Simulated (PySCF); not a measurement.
Isomers of C3H13NOSi2, mass 135.054 u with the commonest isotopes. Method: PBE0/pcSseg-1 in PySCF (dipole) on a GFN2-xTB geometry, gas phase. One conformer each, none proved a minimum here; rigid rotors.

Question: Order these by rotational constant C, smallest first.
A. `[CH3:1][CH:2]([CH3:3])[NH:4][SiH2:5][O:6][SiH3:7]` with C1–C2–N4–Si5 -89°, C2–N4–Si5–O6 175°, N4–Si5–O6–Si7 154°
B. `[CH3:1][CH2:2][Si@:3]([CH3:4])([OH:5])[SiH2:6][NH2:7]` with C1–C2–Si3–C4 -69°, C2–Si3–O5–H 166°, C2–Si3–Si6–N7 16°, Si3–Si6–N7–H -176° and 46°
C. `[CH3:1][CH2:2][CH2:3][Si@H:4]([NH2:5])[O:6][SiH3:7]` with C1–C2–C3–Si4 -177°, C2–C3–Si4–N5 167°, C3–Si4–N5–H -167° and 55°, C3–Si4–O6–Si7 48°

Answer: A (617.9 MHz), C (761.8 MHz), B (1041 MHz).

Question: Order these by rotational constant B, largest first.
A. `[CH3:1][CH:2]([CH3:3])[NH:4][SiH2:5][O:6][SiH3:7]` with C1–C2–N4–Si5 -89°, C2–N4–Si5–O6 175°, N4–Si5–O6–Si7 154°
B. `[CH3:1][CH2:2][CH2:3][Si@H:4]([NH2:5])[O:6][SiH3:7]` with C1–C2–C3–Si4 -177°, C2–C3–Si4–N5 167°, C3–Si4–N5–H -167° and 55°, C3–Si4–O6–Si7 48°
C. `[CH3:1][CH2:2][Si@:3]([CH3:4])([OH:5])[SiH2:6][NH2:7]` with C1–C2–Si3–C4 -69°, C2–Si3–O5–H 166°, C2–Si3–Si6–N7 16°, Si3–Si6–N7–H -176° and 46°

Answer: C (1334 MHz), B (1080 MHz), A (645.7 MHz).

Question: Order these by out-of-plane moment Σ m c² = (Ia + Ib − Ic)/2, smallest first.
A. `[CH3:1][CH2:2][CH2:3][Si@H:4]([NH2:5])[O:6][SiH3:7]` with C1–C2–C3–Si4 -177°, C2–C3–Si4–N5 167°, C3–Si4–N5–H -167° and 55°, C3–Si4–O6–Si7 48°
B. `[CH3:1][CH:2]([CH3:3])[NH:4][SiH2:5][O:6][SiH3:7]` with C1–C2–N4–Si5 -89°, C2–N4–Si5–O6 175°, N4–Si5–O6–Si7 154°
C. `[CH3:1][CH2:2][Si@:3]([CH3:4])([OH:5])[SiH2:6][NH2:7]` with C1–C2–Si3–C4 -69°, C2–Si3–O5–H 166°, C2–Si3–Si6–N7 16°, Si3–Si6–N7–H -176° and 46°

Answer: A (31.50 u·Å²), B (36.62 u·Å²), C (88.95 u·Å²).

```json
{"SMILES": "CC[Si@](C)(O)[SiH2]N", "point group": "C1", "Ia (u·Å²)": "284.57", "Ib (u·Å²)": "378.81", "Ic (u·Å²)": "485.48", "κ": "-0.20", "μa (D)": "0.36", "μb (D)": "0.67", "μc (D)": "0.17"}
{"SMILES": "CC(C)N[SiH2]O[SiH3]", "point group": "C1", "Ia (u·Å²)": "108.43", "Ib (u·Å²)": "782.71", "Ic (u·Å²)": "817.90", "κ": "-0.99", "μa (D)": "0.71", "μb (D)": "0.06", "μc (D)": "0.41"}
{"SMILES": "CCC[Si@H](N)O[SiH3]", "point group": "C1", "Ia (u·Å²)": "258.50", "Ib (u·Å²)": "467.90", "Ic (u·Å²)": "663.41", "κ": "-0.47", "μa (D)": "0.15", "μb (D)": "1.07", "μc (D)": "0.45"}
```

Run times: 3 timed runs behind this (PBE0/pcSseg-1 NMR shielding; inputs of 20 atoms) took 36 to 78 s of wall time each, on one thread of various Arm Neoverse processors. The hosts were shared with other jobs, which can slow a run.
